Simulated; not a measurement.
The terbium ion Tb3+, configuration [Kr] 4d10 4f8 5s2 5p5.75 5d0.25 (fractional occupations, a model configuration).

Method: scalar-relativistic Kohn-Sham, AM05, spin-unpolarised, spherical densities, point nucleus; computed with a radial shooting solver on a logarithmic mesh with Libxc functionals.

Energy parts (eV):
total: -318364.45
kinetic: 342625.66
electron-nucleus: -776262.92
Hartree: 122004.64
exchange-correlation: -6731.82

Orbitals (lengths in bohr, moments of r in powers of bohr; r(90%) holds 90 % of the orbital's charge):
orbital,occ.,eigenvalue (eV),r(90%),<1/r>,<r^2>,<r>
1s,2,-51849.72,0.0389,73.07,0.0006322,0.02152
2s,2,-8623.891,0.142,16.96,0.009898,0.09155
2p,6,-7668.562,0.132,15.80,0.007993,0.08092
3s,2,-1938.618,0.351,6.231,0.06558,0.2396
3p,6,-1644.082,0.356,5.851,0.06579,0.2383
3d,10,-1260.002,0.337,5.553,0.05512,0.2166
4s,2,-410.1465,0.777,2.632,0.3306,0.5412
4p,6,-313.0255,0.834,2.416,0.3736,0.5730
4d,10,-179.7403,0.934,2.131,0.4486,0.6218
4f,8,-35.0049,1.41,1.580,0.8781,0.8246
5s,2,-77.1357,1.86,1.024,1.884,1.296
5p,5.75,-53.2937,2.18,0.8718,2.532,1.497
5d,0.25,-25.0521,3.18,0.6042,5.130,2.113

The highest occupied level is 5d at -25.052 eV. The density falls to 0.001 e/bohr^3 at r = 3.27 bohr.

Cost: the run behind this needed 0.15 s of wall time on one thread (processor not recorded).
